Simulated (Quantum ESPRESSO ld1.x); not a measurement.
Problem. The francium ion Fr10+, 77 electrons, occupied as [Xe] 4f14 5d9. Calculated with ld1.x of Quantum ESPRESSO 7.5: non-relativistic Kohn-Sham, LDA (Slater exchange, VWN5 correlation), spin-unpolarised, spherical densities, point nucleus; relativity is left out, which matters for an element this heavy. Some entries of the table are withheld. Estimate them.

orbital,occ.,eigenvalue (hartree),r(max) (bohr)
1s,2,-3288.4777,0.012
2s,2,-566.9059,0.063
2p,6,-547.5961,0.049
3s,2,-143.0985,0.170
3p,6,-133.7486,0.160
3d,10,-116.2320,0.125
4s,2,(1),0.373
4p,6,(2),0.370
4d,10,(3),0.358
4f,14,-15.1441,0.310
5s,2,-11.4413,0.785
5p,6,-9.8799,0.811
5d,9,-7.1856,0.885

Solution. 
(1) 4s eigenvalue (hartree): -37.9568
(2) 4p eigenvalue (hartree): -33.7437
(3) 4d eigenvalue (hartree): -25.9074

The run behind this took 1.4 s of wall time on one thread (processor not recorded).
